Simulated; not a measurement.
Relaxation of H9NSi3 (intended: SMILES N[SiH2][SiH2][SiH3]; flat 2D drawing with 0.05 A of noise). Method: PBE0-D3(BJ)/def2-TZVP, restricted.

Input:
```yaml
crystal:
  periodic: [false, false, false]
  atoms:
    - { symbol: N, position_ang: [3.4281, -0.0934, -0.0108] }
    - { symbol: Si, position_ang: [1.2803, 0.0266, -0.1007] }
    - { symbol: Si, position_ang: [-0.7345, -0.0031, -0.0012] }
    - { symbol: Si, position_ang: [-2.864, 0.0241, 0.0602] }
    - { symbol: H, position_ang: [4.0053, -0.9292, -0.013] }
    - { symbol: H, position_ang: [3.9424, 0.8824, 0.0296] }
    - { symbol: H, position_ang: [1.2763, -1.4423, -0.0083] }
    - { symbol: H, position_ang: [1.1918, 1.5268, -0.0141] }
    - { symbol: H, position_ang: [-0.6819, -1.5408, -0.0777] }
    - { symbol: H, position_ang: [-0.8022, 1.5337, 0.0711] }
    - { symbol: H, position_ang: [-2.8455, 1.5118, -0.0049] }
    - { symbol: H, position_ang: [-2.897, -1.3892, 0.0252] }
    - { symbol: H, position_ang: [-4.299, -0.1074, 0.0446] }
basis:
  gaussian: { orbitals: def2-TZVP }
hamiltonian:
  xc: pbe0
  dispersion: d3bj
magnetization:
  spin_polarized: false
relax:
  f_tol: 0.004
  max_steps: 150
  escape_saddle: false
```

Output:

```
[...]
reference -25259.54240239 eV, -928.2710617550 hartree; 29, 29 occupied and 167, 167 virtual orbitals, 1355 factors
relax step  33: F+E_penalty+E_count = -25259.82653319 eV  Δ(F+E_penalty+E_count) = -1.930e-4 eV  max|allowed force component| = 1.020e-2 eV/Å  Δτ_max = 0.0317 Å  (31 SCF iters, accepted)
these checks for a lower state are left out or cut short: starts, cluster_reference, orbital_swaps, neighbouring_geometries, increment
integrals: 0.13 GiB planned
1355 factors; their error is unknown
mean field: 1.06 GiB planned
mean field -25259.54141841 eV, -928.2710255946 hartree, gradient 1.0e-5 eV, S^2 0.000000; 0 other end points of the search recorded, 0 dependent functions left out
the calculation of the forces begins
reference -25259.54145931 eV, -928.2710270974 hartree; 29, 29 occupied and 167, 167 virtual orbitals, 1355 factors
relax step  34: F+E_penalty+E_count = -25259.82632404 eV  Δ(F+E_penalty+E_count) = +2.091e-4 eV  max|allowed force component| = 9.627e-2 eV/Å  Δτ_max = 0.1065 Å  (28 SCF iters, rejected (line search))
these checks for a lower state are left out or cut short: starts, cluster_reference, orbital_swaps, neighbouring_geometries, increment
integrals: 0.13 GiB planned
1355 factors; their error is unknown
mean field: 1.06 GiB planned
mean field evaluation 288: about -25259.5423 eV, gradient 9.4e-6 eV
mean field -25259.54225649 eV, -928.2710563934 hartree, gradient 9.4e-6 eV, S^2 0.000000; 0 other end points of the search recorded, 0 dependent functions left out
the calculation of the forces begins
reference -25259.54229742 eV, -928.2710578973 hartree; 29, 29 occupied and 167, 167 virtual orbitals, 1355 factors
relax step  35: F+E_penalty+E_count = -25259.82676681 eV  Δ(F+E_penalty+E_count) = -2.336e-4 eV  max|allowed force component| = 2.758e-2 eV/Å  Δτ_max = 0.0517 Å  (29 SCF iters, accepted)
these checks for a lower state are left out or cut short: starts, cluster_reference, orbital_swaps, neighbouring_geometries, increment
integrals: 0.13 GiB planned
1355 factors; their error is unknown
mean field: 1.06 GiB planned
mean field -25259.54207014 eV, -928.2710495452 hartree, gradient 9.4e-6 eV, S^2 0.000000; 0 other end points of the search recorded, 0 dependent functions left out
the calculation of the forces begins
reference -25259.54211101 eV, -928.2710510471 hartree; 29, 29 occupied and 167, 167 virtual orbitals, 1355 factors
relax step  36: F+E_penalty+E_count = -25259.82683870 eV  Δ(F+E_penalty+E_count) = -7.190e-5 eV  max|allowed force component| = 4.016e-2 eV/Å  Δτ_max = 0.0414 Å  (29 SCF iters, accepted)
these checks for a lower state are left out or cut short: starts, cluster_reference, orbital_swaps, neighbouring_geometries, increment
integrals: 0.13 GiB planned
1355 factors; their error is unknown
mean field: 1.06 GiB planned
mean field -25259.54211949 eV, -928.2710513587 hartree, gradient 1.8e-5 eV, S^2 0.000000; 0 other end points of the search recorded, 0 dependent functions left out
the calculation of the forces begins
reference -25259.54216036 eV, -928.2710528605 hartree; 29, 29 occupied and 167, 167 virtual orbitals, 1355 factors
relax step  37: F+E_penalty+E_count = -25259.82687873 eV  Δ(F+E_penalty+E_count) = -4.002e-5 eV  max|allowed force component| = 3.122e-2 eV/Å  Δτ_max = 0.0020 Å  (22 SCF iters, accepted)
these checks for a lower state are left out or cut short: starts, cluster_reference, orbital_swaps, neighbouring_geometries, increment
integrals: 0.13 GiB planned
1355 factors; their error is unknown
mean field: 1.06 GiB planned
mean field -25259.54213927 eV, -928.2710520854 hartree, gradient 9.4e-6 eV, S^2 0.000000; 0 other end points of the search recorded, 0 dependent functions left out
the calculation of the forces begins
reference -25259.54218011 eV, -928.2710535863 hartree; 29, 29 occupied and 167, 167 virtual orbitals, 1355 factors
relax step  38: F+E_penalty+E_count = -25259.82695904 eV  Δ(F+E_penalty+E_count) = -8.031e-5 eV  max|allowed force component| = 4.483e-3 eV/Å  Δτ_max = 0.0115 Å  (32 SCF iters, accepted)
these checks for a lower state are left out or cut short: starts, cluster_reference, orbital_swaps, neighbouring_geometries, increment
integrals: 0.13 GiB planned
1355 factors; their error is unknown
mean field: 1.06 GiB planned
mean field -25259.54200323 eV, -928.2710470861 hartree, gradient 9.4e-6 eV, S^2 0.000000; 0 other end points of the search recorded, 0 dependent functions left out
the calculation of the forces begins
reference -25259.54204403 eV, -928.2710485857 hartree; 29, 29 occupied and 167, 167 virtual orbitals, 1355 factors
relax step  39: F+E_penalty+E_count = -25259.82698047 eV  Δ(F+E_penalty+E_count) = -2.143e-5 eV  max|allowed force component| = 8.933e-3 eV/Å  Δτ_max = 0.0213 Å  (30 SCF iters, accepted)
these checks for a lower state are left out or cut short: starts, cluster_reference, orbital_swaps, neighbouring_geometries, increment
integrals: 0.13 GiB planned
1355 factors; their error is unknown
mean field: 1.06 GiB planned
mean field evaluation 320: about -25259.5419 eV, gradient 2.3e-3 eV
mean field -25259.54186835 eV, -928.2710421296 hartree, gradient 9.3e-6 eV, S^2 0.000000; 0 other end points of the search recorded, 0 dependent functions left out
the calculation of the forces begins
reference -25259.54190913 eV, -928.2710436280 hartree; 29, 29 occupied and 167, 167 virtual orbitals, 1355 factors
relax step  40: F+E_penalty+E_count = -25259.82698373 eV  Δ(F+E_penalty+E_count) = -3.260e-6 eV  max|allowed force component| = 7.264e-3 eV/Å  Δτ_max = 0.0262 Å  (30 SCF iters, accepted)
these checks for a lower state are left out or cut short: starts, cluster_reference, orbital_swaps, neighbouring_geometries, increment
integrals: 0.13 GiB planned
1355 factors; their error is unknown
mean field: 1.06 GiB planned
mean field -25259.54187197 eV, -928.2710422626 hartree, gradient 1.8e-5 eV, S^2 0.000000; 0 other end points of the search recorded, 0 dependent functions left out
the calculation of the forces begins
reference -25259.54191276 eV, -928.2710437613 hartree; 29, 29 occupied and 167, 167 virtual orbitals, 1355 factors
relax step  41: F+E_penalty+E_count = -25259.82699551 eV  Δ(F+E_penalty+E_count) = -1.178e-5 eV  max|allowed force component| = 4.665e-3 eV/Å  Δτ_max = 0.0060 Å  (23 SCF iters, accepted)
these checks for a lower state are left out or cut short: starts, cluster_reference, orbital_swaps, neighbouring_geometries, increment
integrals: 0.13 GiB planned
1355 factors; their error is unknown
mean field: 1.06 GiB planned
mean field -25259.54190469 eV, -928.2710434650 hartree, gradient 9.8e-6 eV, S^2 0.000000; 0 other end points of the search recorded, 0 dependent functions left out
the calculation of the forces begins
reference -25259.54194548 eV, -928.2710449639 hartree; 29, 29 occupied and 167, 167 virtual orbitals, 1355 factors
relax step  42: F+E_penalty+E_count = -25259.82699994 eV  Δ(F+E_penalty+E_count) = -4.437e-6 eV  max|allowed force component| = 3.162e-3 eV/Å  Δτ_max = 0.0046 Å  (23 SCF iters, accepted)
integrals: 0.13 GiB planned
1355 factors; their error is unknown
mean field: 1.06 GiB planned
mean field evaluation 352: about -25259.5419 eV, gradient 2.4e-5 eV
mean field -25259.54190469 eV, -928.2710434650 hartree, gradient 1.2e-5 eV, S^2 0.000000; 1 other end points of the search recorded, 0 dependent functions left out
the calculation of the forces begins
reference -25259.54194548 eV, -928.2710449639 hartree; 29, 29 occupied and 167, 167 virtual orbitals, 1355 factors
Total energy: -25259.82704073 eV, -928.2815220211 hartree
Atom 0 at     1.888429     0.231886     1.051884 Å, force    -0.000479    -0.001213     0.003162 eV/Å
Atom 1 at     1.488808     0.311031    -0.624433 Å, force     0.000535     0.000121    -0.001237 eV/Å
Atom 2 at    -0.578173    -0.745299    -0.919202 Å, force     0.000050     0.000134    -0.000925 eV/Å
Atom 3 at    -2.162486     0.192722     0.520968 Å, force    -0.000778     0.000600     0.000834 eV/Å
Atom 4 at     1.846946    -0.653077     1.531544 Å, force    -0.000148     0.000176    -0.000478 eV/Å
Atom 5 at     2.643407     0.794526     1.411465 Å, force     0.000123     0.000749    -0.001666 eV/Å
Atom 6 at     2.493738    -0.286213    -1.559094 Å, force    -0.000370     0.000287     0.000446 eV/Å
Atom 7 at     1.376724     1.750552    -0.985762 Å, force     0.000133    -0.000380     0.000115 eV/Å
Atom 8 at    -0.454760    -2.203270    -0.623814 Å, force     0.000013     0.000321    -0.000054 eV/Å
Atom 9 at    -1.019391    -0.606224    -2.336343 Å, force     0.000043    -0.000080     0.000400 eV/Å
Atom 10 at    -2.226908     1.664833     0.315675 Å, force     0.000073    -0.001426     0.000117 eV/Å
Atom 11 at    -3.517241    -0.376986     0.284165 Å, force     0.000979     0.000430     0.000293 eV/Å
Atom 12 at    -1.778992    -0.074482     1.932947 Å, force    -0.000173     0.000281    -0.001008 eV/Å
Dipole moment:     0.251858    -0.067426     0.179612 e Å
```

Vibrations at the relaxed geometry, end of the output:

```
Atom 5 at     2.643407     0.794526     1.411465 Å, force     0.000113     0.000743    -0.001667 eV/Å
Atom 6 at     2.493738    -0.286213    -1.559093 Å, force    -0.000399     0.000243     0.000412 eV/Å
Atom 7 at     1.376724     1.750552    -0.985762 Å, force     0.000131    -0.000375     0.000152 eV/Å
Atom 8 at    -0.454760    -2.203270    -0.623814 Å, force     0.000006     0.000310    -0.000088 eV/Å
Atom 9 at    -1.019391    -0.606224    -2.336343 Å, force     0.000037    -0.000065     0.000420 eV/Å
Atom 10 at    -2.226908     1.664833     0.315675 Å, force     0.000079    -0.001424     0.000156 eV/Å
Atom 11 at    -3.517241    -0.376986     0.284165 Å, force     0.000982     0.000414     0.000276 eV/Å
Atom 12 at    -1.778992    -0.074482     1.932946 Å, force    -0.000141     0.000245    -0.001074 eV/Å
Dipole moment:     0.251861    -0.067427     0.179611 e Å
Vibrations: 29.42 80.58 98.55 153.25 205.73 325.81 384.71 394.42 421.19 458.73 502.03 563.93 663.89 689.39 718.84 786.84 851.77 874.03 907.46 925.95 939.43 940.17 965.00 1585.08 2157.36 2191.35 2203.72 2212.12 2215.11 2223.15 2228.59 3596.95 3688.86 cm⁻¹, zero-point energy 2.305078 eV
```

Outcome: the intended bonds are there; minimum. Bonds are judged by distance (1.2 times the sum of covalent radii, 1.32 for bridging hydrogen, 1.5 where pieces are held stiffly; atoms across a flat four-ring of two O, N, S or halogen bridges, and doubly bridged s-block atoms, are not joined).
